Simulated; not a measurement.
Cm, 96 electrons, occupied as [Rn] 5f7 6d1 7s2 (the NIST ground configuration). Calculated with a radial shooting solver on a logarithmic mesh with Libxc functionals: scalar-relativistic Kohn-Sham, LDA (Slater exchange, Perdew-Wang correlation), spin-polarised, spherical densities, point nucleus; open shells are filled with parallel spins first (spin-orbit coupling, left out, can overturn this in heavy ions).

Local quantities along the radius. ELF = 1/(1 + alpha^2) is the electron localisation function; alpha = (tau - tau_W)/tau_unif compares the Pauli kinetic energy density with that of the uniform gas (summed over spins); s = |grad rho|/(2 (3 pi^2)^(1/3) rho^(4/3)) is the reduced gradient. tau is taken from the large components.

r (bohr)	ELF	alpha	s
0.001609	0.999	0.02701	0.7823
0.002216	0.999	0.03539	0.7130
0.003076	0.997	0.05051	0.6750
0.004236	0.994	0.07904	0.6678
0.005833	0.981	0.1401	0.6889
0.008033	0.924	0.2860	0.7309
0.01106	0.707	0.6431	0.7538
0.01523	0.391	1.248	0.6406
0.02098	0.372	1.301	0.3784
0.02889	0.629	0.7684	0.2836
0.03979	0.744	0.5862	0.3825
0.05479	0.527	0.9477	0.4748
0.07546	0.364	1.323	0.2801
0.1047	0.658	0.7204	0.2377
0.1442	0.589	0.8355	0.4333
0.1986	0.325	1.440	0.2483
0.2736	0.686	0.6773	0.2277
0.3767	0.561	0.8844	0.5113
0.5188	0.337	1.404	0.3526
0.7145	0.643	0.7449	0.3653
0.9839	0.463	1.077	0.5207
1.355	0.504	0.9920	0.5313
1.866	0.500	0.9998	0.7915
2.59	0.233	1.813	1.043
3.567	0.325	1.442	1.046
4.912	0.548	0.9085	1.689
6.765	0.244	1.760	3.762
9.316	0.010	10.19	10.98
12.83	0.000	151.7	44.26

On this mesh the ELF has minima near r = 0.018, 0.075, 0.20, 0.52, 1.2, 3.0 bohr, which separate the shells, and maxima near 0.040 (0.74), 0.12 (0.70), 0.32 (0.70), 0.71 (0.64), 1.6 (0.55), 4.9 (0.55).

Self-consistent cycle (total energy in hartree, residual of the potential): 1: -31209.97047, 1e+01; 2: -31211.99909, 6e+00; 3: -31211.05809, 1e+00; 4: -31210.63984, 2e-01; 5: -31210.62891, 3e-02; 6: -31210.63409, 7e-03; 7: -31210.63446, 2e-03; 8: -31210.63449, 9e-04; 9: -31210.63449, 7e-05; 10: -31210.63449, 9e-07; 11: -31210.63449, 1e-06; 12: -31210.63449, 9e-08; 13: -31210.63449, 5e-08; 14: -31210.63449, 3e-09.

The run behind this took 0.54 s on one thread of Arm Neoverse N1. The host was shared with other jobs, which can slow a run.
